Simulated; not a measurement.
Reactions of CH6ClInSi, SMILES `[CH3][In]([SiH3])[Cl]`.

Isolated molecules relaxed with PBE0-D4/def2-TZVP; ΔE leaves out vibrations. CBS: MP2 limit from def2 TZ/QZ plus the TZ coupled-cluster correction, frozen cores. This one scheme is used for every species, atoms too. DFT in def2-TZVPP. B3LYP here is the variant with VWN-RPA as its local correlation; programs differ in this. Open shells (•) are unrestricted, without spin–orbit coupling. Spin–orbit coupling would lower the free atoms: a little for C, Cl, Si; strongly for In. Elements past krypton have def2 core potentials. Bonds to Ga, In are less sure, by a few kJ/mol each and by 10 to 20 or more in all where they break to atoms, as the def2 sets lack core-valence functions. Scalar relativity is left out up to krypton. One conformer a species, not always the lowest.

```
                                                                                     reaction  CCSD(T)/CBS(def2) (kcal/mol)
  `[CH3][In]([SiH3])[Cl]` + `C[O][Al]([OH])[F]` → `C[O][Al]([F])[O][SiH3]` + `[CH3][InH][Cl]`                         -16.9
                                        `[CH3][In]([SiH3])[Cl]` → C• + Cl• + 6 H• + In• + Si•                         723.9
                `[CH3][In]([SiH3])[Cl]` + `OC=C(F)F` → `[CH3][In]([F])[SiH3]` + `O/C=C(/F)Cl`                             ?
                                 `[CH3][In]([SiH3])[Cl]` + H₂O → `[CH3][In]([OH])[Cl]` + SiH₄                             ?
`[CH3][In]([SiH3])[Cl]` + `[CH3][Ga]([F])[F]` → `[CH3][Ga]([F])[SiH3]` + `[CH3][In]([F])[Cl]`                           9.8
                             `[CH3][In]([SiH3])[Cl]` + `CCF` → `FCC[SiH3]` + `[CH3][InH][Cl]`                          11.3
                                 `[CH3][In]([SiH3])[Cl]` + NH₃ → `N[SiH3]` + `[CH3][InH][Cl]`                          -1.0
                  `[CH3][In]([SiH3])[Cl]` + `C#CCC#N` → `[CH3][In]([Cl])[C]#N` + `C#CC[SiH3]`                          -7.5
                               `[CH3][In]([SiH3])[Cl]` + CH₃OH → `C[O][In]([CH3])[Cl]` + SiH₄                             ?
                             `[CH3][In]([SiH3])[Cl]` + CH₃NH₂ → `C[NH][In]([CH3])[Cl]` + SiH₄                           3.9
```

**Question.** Fill in the missing values. (Best estimate.)

**Answer.** Computed: `[CH3][In]([SiH3])[Cl]` + `OC=C(F)F` → `[CH3][In]([F])[SiH3]` + `O/C=C(/F)Cl`: +7.4 kcal/mol; `[CH3][In]([SiH3])[Cl]` + H₂O → `[CH3][In]([OH])[Cl]` + SiH₄: +1.1 kcal/mol; `[CH3][In]([SiH3])[Cl]` + CH₃OH → `C[O][In]([CH3])[Cl]` + SiH₄: -0.6 kcal/mol.

Largest T1 diagnostic: 0.015, for In•.

Wall-clock times of runs on species here (3 to 12 atoms): PBE0-D4/def2-TZVPP single point (24 runs), 0.2 to 7.5 s each on 2 to 4 threads, plus one NVIDIA H100 GPU for 2 of the runs; PBE0-D4/def2-TZVP relaxation (24 runs), 0.8 s to 2.4 min each on 2 to 4 threads, plus one NVIDIA H100 GPU for 3 of the runs; CCSD(T)/def2-TZVPP single point (24 runs), 0.3 s to 9.1 min each on 2 to 4 threads, plus one NVIDIA H100 GPU for 4 of the runs; PBE0-D4/def2-TZVP vibrational analysis (21 runs), 0.8 s to 4 min each on 2 to 4 threads, plus one NVIDIA H100 GPU for one of the runs. They ran on various AMD EPYC and Arm Neoverse processors (where recorded). Some hosts and some GPUs were shared, so the times are rough. The program was a development build.
